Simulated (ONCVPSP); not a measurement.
**Es (Z = 99): ONCV pseudisation with PBE, scalar-relativistic reference atom.**

Es (Z = 99), optimised norm-conserving Vanderbilt (ONCV), made with ONCVPSP 4.0.1 (PBE, scalar-relativistic). Core [Xe] 4f14 5d10, reference 5f10 6s2 6p6 6d1 7s2. Waves: 6s+7s: rc 2.10 bohr, ncon 4, nbas 7, qcut 6.3 1/bohr, 3 projectors, debl 2.5 Ha; 6p: rc 1.50 bohr, ncon 4, nbas 7, qcut 5.8 1/bohr, 2 projectors, debl 2.9 Ha; 6d: rc 4.00 bohr, ncon 3, nbas 8, qcut 4.7 1/bohr, 3 projectors, debl 3.2 Ha; 5f: rc 1.60 bohr, ncon 4, nbas 9, qcut 10.8 1/bohr, 2 projectors, debl 1.2 Ha. Local part: polynomial inside 1.10 bohr (lpopt 5, dvloc0 0 Ha). Core correction: none.

All-electron outer shells of the reference configuration (PBE, scalar-relativistic, ld1.x):

| shell | level (eV) | outermost node (bohr) | outermost maximum (bohr) |
| --- | --- | --- | --- |
| 5d | -136.95 | 0.38 | 0.69 |
| 6s | -62.21 | 0.67 | 1.15 |
| 6p | -27.66 | 0.77 | 1.41 |
| 5f | -9.04 | 0.38 | 0.84 |
| 7s | -4.78 | 1.51 | 3.10 |
| 6d | -1.71 | 0.92 | 2.18 |

Question: Does the generator finish with these settings?

Answer: Yes, a potential is produced and its reference levels are reproduced.

Question: Estimate the cutoffs (Ha) at which the residual kinetic energy of the hardest occupied pseudo-wave falls to 1 and 0.1 mHa per electron.

Answer: 47 Ha and 56 Ha.

Question: Does the potential have ghost states?

Answer: Ghosts flagged at negative energy: s at -154.3 eV; GHOST(+) flagged for p at 20.4 eV, d at 190.5 eV. A true bound ghost makes a file unfit for plane-wave use.

Question: Tests: 5f11 6s2 6p6 6d0 7s2; 5f11 6s2 6p6 6d0 7s1; 5f11 6s2 6p6 6d0 7s0; 5f11 6s1 6p6 6d0 7s2. Which has the largest error in its energy relative to the reference configuration, and how large is it?

Answer: 5f11 6s2 6p6 6d0 7s2, with -80 meV (all-electron minus pseudo) on -5.68 eV.

Time and hardware: the ONCVPSP run behind this took 6.7 s on one thread (processor not recorded).
